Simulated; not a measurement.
Reaction (ligand exchange at the Si–N bond): `N[Si@H](F)N[Si@H](N)F` + `OCF` → `N[SiH](F)OCF` + `N[SiH](N)F`

Program: an electronic-structure code. Geometries: PBE0-D4/def2-TZVP. ΔE: electronic, gas phase. CCSD(T)/CBS is the MP2 limit (def2-TZVPP, def2-QZVPP) plus CCSD(T) − MP2 in def2-TZVPP, frozen cores. DFT in def2-TZVPP. One conformer a species, not always the lowest.

CCSD(T)/CBS gives -28.8 kJ/mol.

(1) Another level gave -33.4 kJ/mol. Which?
A. PBE/def2-TZVPP
B. PBE-D4/def2-TZVPP
C. B2PLYP/def2-TZVPP
D. HF/def2-TZVPP

Largest T1 diagnostic among the species: 0.011.

Answers

(1) C. B2PLYP -33.4, PBE -26.4, PBE-D4 -20.8, HF/def2-TZVPP -43.8 kJ/mol.

In def2-TZVPP, CCSD(T) changes the Hartree–Fock value by +16.2 kJ/mol (the triples alone add +2.7 kJ/mol) and MP2 changes it by +16.3 kJ/mol. The D4 term adds +9.0 kJ/mol with B3LYP and +5.2 kJ/mol with PBE0; it sums over pairs of atoms, weighted by their polarisabilities, and B3LYP, whose exchange is more repulsive, gets the larger term.

B3LYP here is the variant with VWN-RPA as its local correlation; programs differ in this.

CCSD(T)/CBS has its own doubt, a few kJ/mol and more with outer-core shells, so smaller differences from it don't rank the levels.

Wall-clock times of runs on species here: PBE0-D4/def2-TZVP vibrational analysis (2 runs), 24 s to 1.8 min each. They ran on 2 threads (processor not recorded). Development build of the program.
